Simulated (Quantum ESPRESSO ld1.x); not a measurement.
Results of a calculation; reference values are marked as such.
The neptunium ion Np81+, 12 electrons, occupied as [Ne] 3s2 (the NIST ground configuration).

Code: ld1.x of Quantum ESPRESSO 7.5. Model: Dirac Kohn-Sham, LDA (Slater exchange, Perdew-Zunger correlation), spin-unpolarised, spherical densities, point nucleus.

Energy parts (eV):
part                    energy
total                  -532247
kinetic                 699140
electron-nucleus      -1261585
Hartree                  35322
exchange-correlation     -5124

Orbitals (lengths in bohr, moments of r in powers of bohr; <r^-3> diverges for s and p1/2; r(max) is where P^2 peaks):
1s1/2: occ. 2; eigenvalue (eV) -127073; <1/r> 125.5; <r^4> 1.839e-07; r(max) 0.0079
2s1/2: occ. 2; eigenvalue (eV) -30064.6; <1/r> 32.20; <r^4> 0.00002345; r(max) 0.047
2p1/2: occ. 2; eigenvalue (eV) -29398.0; <1/r> 32.01; <r^4> 0.00001325; r(max) 0.034
2p3/2: occ. 4; eigenvalue (eV) -25241.9; <1/r> 23.40; <r^-3> 37970; <r^4> 0.00002492; r(max) 0.043
3s1/2: occ. 2; eigenvalue (eV) -12289.8; <1/r> 12.73; <r^4> 0.0006359; r(max) 0.128

The highest occupied level is 3s1/2 at -12289.8 eV. The density falls to 0.001 e/bohr^3 at r = 0.40 bohr. Summed over all electrons, <r^2> = 0.06851 bohr^2, which gives a Langevin (diamagnetic) susceptibility term of -0.0543 x 10^-6 cm^3/mol. For comparison, the ionisation energy in NIST's Atomic Spectra Database is 12320 eV (theoretical). In exact Kohn-Sham theory the highest level is minus the ionisation energy; the functional's error, spin-orbit coupling or QED terms that a run lacks, the filling of open shells and the uncertainty of a tabulated value can all part the two.

Run time: the calculation behind this took 0.58 s of wall time on one thread (processor not recorded).
